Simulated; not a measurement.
Results of a calculation; reference values are marked as such.
Pd2+, 44 electrons, occupied as [Ar] 3d10 4s2 4p5 4d8 5d1 (not the ground configuration). Level of theory: scalar-relativistic Kohn-Sham, r2SCAN, spin-polarised, spherical densities, finite nucleus; open shells are filled with parallel spins first (spin-orbit coupling, left out, can overturn this in heavy ions); meta-GGA in the generalised Kohn-Sham scheme; Fermi nuclear charge, rms radius 4.5318 fm (a radial shooting solver on a logarithmic mesh with Libxc functionals).

Unscreened Slater integrals over Kohn-Sham orbitals (cm^-1). They are taken over the spin-up orbitals. Empty in this configuration: 5s.

\begin{tabular}{lr}
integral & value \\ \hline
F0(5d,5d) & 45140 \\
F2(5d,5d) & 24737 \\
F4(5d,5d) & 16729 \\
F0(5d,4d) & 57772 \\
F2(5d,4d) & 10550 \\
F4(5d,4d) & 4326.1 \\
G0(5d,4d) & 2644.2 \\
G2(5d,4d) & 3071.8 \\
G4(5d,4d) & 2439.3 \\
F0(5d,4p) & 58700 \\
F2(5d,4p) & 8492.7 \\
G1(5d,4p) & 4103.3 \\
G3(5d,4p) & 2906.5 \\
F0(5d,4s) & 59022 \\
G2(5d,4s) & 3718.5 \\
F0(5d,5s) & 53980 \\
G2(5d,5s) & 13446 \\
F0(4d,4d) & 155010 \\
F2(4d,4d) & 78302 \\
F4(4d,4d) & 51544 \\
F0(4d,4p) & 171120 \\
F2(4d,4p) & 85686 \\
G1(4d,4p) & 108090 \\
G3(4d,4p) & 66425 \\
F0(4d,4s) & 176400 \\
G2(4d,4s) & 80147 \\
F0(4d,5s) & 97384 \\
G2(4d,5s) & 15427 \\
F0(4p,4p) & 193460 \\
F2(4p,4p) & 102010 \\
F0(4p,4s) & 201240 \\
G1(4p,4s) & 137130 \\
F0(4p,5s) & 100550 \\
G1(4p,5s) & 7258.5 \\
F0(4s,4s) & 210190 \\
F0(4s,5s) & 101510 \\
G0(4s,5s) & 4860.4 \\
F0(5s,5s) & 80387 \\
\end{tabular}

Derived for the open shells (J is the average intra-shell exchange parameter used in DFT+U). 4p: J = F2/5 = 20400 cm^-1. 4d: Racah B = F2/49 - 5 F4/441 = 1014 cm^-1, C = 35 F4/441 = 4091 cm^-1, C/B = 4.04, F4/F2 = 0.658, J = (F2 + F4)/14 = 9275 cm^-1. 5d: Racah B = F2/49 - 5 F4/441 = 315.2 cm^-1, C = 35 F4/441 = 1328 cm^-1, C/B = 4.21, F4/F2 = 0.676, J = (F2 + F4)/14 = 2962 cm^-1.

The run behind this took 0.21 s of wall time on one thread (processor not recorded).
